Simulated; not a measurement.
Start from `[NH2][Y]([F])[Cl]` and change one atom or group to get `[OH][Y]([F])[Cl]`.

PBE0-D4/def2-TZVP geometries, multiplicity 1. Each molecule was computed in one conformer, which needn't be the lowest.

Elements past krypton have def2 core potentials.

| property | `[NH2][Y]([F])[Cl]` |
| --- | --- |
| LUMO energy (B3LYP/def2-TZVPP) / eV | -2.42 |
| HOMO–LUMO gap (PBE/def2-TZVPP) / eV | 3.31 |
| size of the dipole moment (B3LYP/def2-TZVPP) / D | 2.56 |
| zero-point energy (PBE0-D4/def2-TZVP) / kJ/mol | 70.9 |
| ideal-gas entropy at 298 K and 1 bar (rigid rotor, harmonic PBE0-D4/def2-TZVP) / J/(mol·K) | 355 |
| size of the dipole moment (ωB97M-V/def2-TZVPP) / D | 2.49 |

Question: What does the change do to each property? (An estimate is asked.)

Answer: the program gave:
| property | `[OH][Y]([F])[Cl]` | shift |
| --- | --- | --- |
| LUMO energy (B3LYP/def2-TZVPP) / eV | -2.55 | -0.13 |
| HOMO–LUMO gap (PBE/def2-TZVPP) / eV | 4.25 | 0.94 |
| size of the dipole moment (B3LYP/def2-TZVPP) / D | 2.87 | 0.31 |
| zero-point energy (PBE0-D4/def2-TZVP) / kJ/mol | 39.4 | -31.5 |
| ideal-gas entropy at 298 K and 1 bar (rigid rotor, harmonic PBE0-D4/def2-TZVP) / J/(mol·K) | 353 | -2 |
| size of the dipole moment (ωB97M-V/def2-TZVPP) / D | 2.88 | 0.39 |

With PBE0 the HOMO falls by 1.17 eV and the LUMO falls by 0.12 eV, so the gap widens by about 1.05 eV. PBE moves the HOMO by -1.07 eV and ωB97M-V by -1.12 eV. The zero-point energy changes by -31.5 kJ/mol with -3 modes. Dipoles are sizes alone; their direction can turn. Modes under 60 cm⁻¹, often nearly free rotors, make the harmonic entropy too high.

B3LYP here is the variant with VWN-RPA as its local correlation; programs differ in this.

Wall times of runs on species here (5 to 6 atoms): PBE0-D4/def2-TZVPP single point (2 runs), 1.9 to 3.6 s each; B97M-V/def2-TZVPP single point (2 runs), 5.5 to 13 s each; wB97M-V/def2-TZVPP single point (2 runs), 7 to 17 s each; PBE0-D4/def2-TZVP relaxation (2 runs), 21 to 27 s each; PBE0-D4/def2-TZVP vibrational analysis (2 runs), 32 to 70 s each. They ran on 2 to 4 threads (processor not recorded). The program was a development build.
